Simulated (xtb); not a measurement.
xtb input (GFN2-xTB):

```bash
xtb mol.xyz --gfn 2 --ohess tight --chrg -1 --uhf 1
```
mol.xyz:
```
4

Sn     0.14076541    -0.02023386    -0.04674926
O      1.79039274    -0.60055661    -0.45359049
F     -0.87837347    -0.34870718     1.64261210
F     -1.05141558     0.97941324    -1.14808163
```

Output:

```
           -------------------------------------------------
          |                Calculation Setup                |
           -------------------------------------------------

           -------------------------------------------------
          |                 G F N 2 - x T B                 |
           -------------------------------------------------

        Reference                      10.1021/acs.jctc.8b01176
      * Hamiltonian:
        H0-scaling (s, p, d)           1.850000    2.230000    2.230000
        zeta-weighting                 0.500000
      * Dispersion:
        s8                             2.700000
        a1                             0.520000
        a2                             5.000000
        s9                             5.000000
      * Repulsion:
        kExp                           1.500000    1.000000
        rExp                           1.000000
      * Coulomb:
        alpha                          2.000000
        third order                    shell-resolved
        anisotropic                    true
        a3                             3.000000
        a5                             4.000000
        cn-shift                       1.200000
        cn-exp                         4.000000
        max-rad                        5.000000

          ...................................................
          :                      SETUP                      :
          :.................................................:
          :  # basis functions                  22          :
          :  # atomic orbitals                  21          :
          :  # shells                            9          :
          :  # electrons                        25          :
          :  max. iterations                   250          :
          :  Hamiltonian                  GFN2-xTB          :
          :  restarted?                      false          :
          :  GBSA solvation                  false          :
          :  PC potential                    false          :
          :  electronic temp.          300.0000000     K    :
          :  accuracy                    1.0000000          :
          :  -> integral cutoff          0.2500000E+02      :
          :  -> integral neglect         0.1000000E-07      :
          :  -> SCF convergence          0.1000000E-05 Eh   :
          :  -> wf. convergence          0.1000000E-03 e    :
          :  Broyden damping             0.4000000          :
          :  net charge                         -1          :
          :  unpaired electrons                  1          :
          ...................................................

 iter      E             dE          RMSdq      gap      omega  full diag
   1    -14.5829412 -0.145829E+02  0.253E+01    0.71       0.0  T
   2    -14.8979779 -0.315037E+00  0.151E+01    5.29       1.0  T
   3    -15.8886669 -0.990689E+00  0.103E+01    2.87       1.0  T
   4    -15.8847428  0.392410E-02  0.108E+01    2.66       1.0  T
   5    -15.8779115  0.683133E-02  0.248E+00    3.09       1.0  T
   6    -15.8952005 -0.172890E-01  0.720E-01    3.35       1.0  T
[...]
 ---------------------------------------------------------------------------

Topologies differ in total number of bonds
Writing topology from bond orders to xtbtopo.mol

molecular dipole:
                 x           y           z       tot (Debye)
 q only:        0.195       0.505       0.237
   full:        0.005       0.861       0.424       2.439
molecular quadrupole (traceless):
                xx          xy          yy          xz          yz          zz
 q only:       -1.792       5.512       7.144       2.144       7.383      -5.352
  q+dip:       -2.463       6.050       7.796       2.448       7.716      -5.333
   full:       -3.538       8.206       9.817       3.452       9.366      -6.279

           -------------------------------------------------
          |                Geometry Summary                 |
           -------------------------------------------------

      molecular mass/u    :      172.7063238
   center of mass at/Å    :        0.0718552       0.1402790       0.0602814
  moments of inertia/u·Å² :        0.1056675E+03   0.1557561E+03   0.2508315E+03
rotational constants/cm⁻¹ :        0.1595346E+00   0.1082309E+00   0.6720701E-01

           -------------------------------------------------
          |               Frequency Printout                |
           -------------------------------------------------
 projected vibrational frequencies (cm⁻¹)
eigval :       -0.00    -0.00     0.00     0.00     0.00     0.00
eigval :       46.05   104.02   133.61   264.70   278.89   485.31
 reduced masses (amu)
   1: 64.42   2: 53.97   3: 58.05   4: 67.07   5: 33.40   6: 42.74   7: 44.76   8: 32.13
   9: 20.82  10: 45.10  11: 26.91  12: 28.75
 IR intensities (km·mol⁻¹)
   1:  8.73   2:  3.91   3:  2.12   4:  3.31   5:  4.22   6:  1.42   7: 64.76   8: 25.23
   9: 14.47  10:129.31  11: 34.92  12: 80.64
 Raman intensities (Ä⁴*amu⁻¹)
   1:  0.00   2:  0.00   3:  0.00   4:  0.00   5:  0.00   6:  0.00   7:  0.00   8:  0.00
   9:  0.00  10:  0.00  11:  0.00  12:  0.00
 output can be read by thermo (or use thermo option).
 writing <g98.out> molden fake output.
 recommended (thermochemical) frequency scaling factor: 1.0
           -------------------------------------------------
          |             Thermodynamic Functions             |
           -------------------------------------------------

cs  symmetry found (for desy threshold:  0.10E+00) used in thermo

          ...................................................
          :                      SETUP                      :
          :.................................................:
          :  # frequencies                           6      :
          :  # imaginary freq.                       0      :
          :  linear?                             false      :
          :  only rotor calc.                    false      :
          :  symmetry                               cs      :
          :  rotational number                       1      :
          :  scaling factor                  1.0000000      :
          :  rotor cutoff                   50.0000000 cm⁻¹ :
          :  imag. cutoff                  -20.0000000 cm⁻¹ :
          :.................................................:

    mode    ω/cm⁻¹     T·S(HO)/kcal·mol⁻¹    T·S(FR)/kcal·mol⁻¹   T·S(vib)
Note: The following floating-point exceptions are signalling: IEEE_UNDERFLOW_FLAG IEEE_DENORMAL
normal termination of xtb
   ------------------------------------------------------------------------
       1     46.05    -1.48484 ( 41.84%)    -1.08029 ( 58.16%)    -1.24957
       2    104.02    -1.00703 ( 94.93%)    -0.83926 (  5.07%)    -0.99853
       3    133.61    -0.86265 ( 98.08%)    -0.76515 (  1.92%)    -0.86078
       4    264.70    -0.48615 ( 99.87%)    -0.56273 (  0.13%)    -0.48625
       5    278.89    -0.45929 ( 99.90%)    -0.54726 (  0.10%)    -0.45938
   ------------------------------------------------------------------------

   temp. (K)  partition function   enthalpy   heat capacity  entropy
                                   cal/mol     cal/K/mol   cal/K/mol   J/K/mol
 298.15  VIB   55.5                 2127.929      9.937     14.295
         ROT  0.155E+06              888.752      2.981     26.734
         INT  0.861E+07             3016.681     12.918     41.029
         TR   0.220E+28             1481.254      4.968     41.328
         TOT                        4497.9351    17.8861    82.3570   344.5815

       T/K    H(0)-H(T)+PV         H(T)/Eh          T*S/Eh         G(T)/Eh
   ------------------------------------------------------------------------
    298.15    0.716792E-02    0.101582E-01    0.391305E-01   -0.289722E-01
   ------------------------------------------------------------------------

         :::::::::::::::::::::::::::::::::::::::::::::::::::::
         ::                  THERMODYNAMIC                  ::
         :::::::::::::::::::::::::::::::::::::::::::::::::::::
         :: total free energy         -15.966926473106 Eh   ::
         ::.................................................::
         :: total energy              -15.937954228758 Eh   ::
         :: zero point energy           0.002990290265 Eh   ::
         :: G(RRHO) w/o ZPVE           -0.031962534613 Eh   ::
         :: G(RRHO) contrib.           -0.028972244347 Eh   ::
         :::::::::::::::::::::::::::::::::::::::::::::::::::::

optimized geometry written to: xtbopt.xyz

           -------------------------------------------------
          | TOTAL ENERGY              -15.937954228758 Eh   |
          | TOTAL ENTHALPY            -15.927796022690 Eh   |
          | TOTAL FREE ENERGY         -15.966926473106 Eh   |
          | GRADIENT NORM               0.000087384879 Eh/α |
          | HOMO-LUMO GAP               5.014078604256 eV   |
           -------------------------------------------------

------------------------------------------------------------------------
------------------------------------------------------------------------
 total:
 SCF:
 ANC optimizer:
 analytical hessian:
```
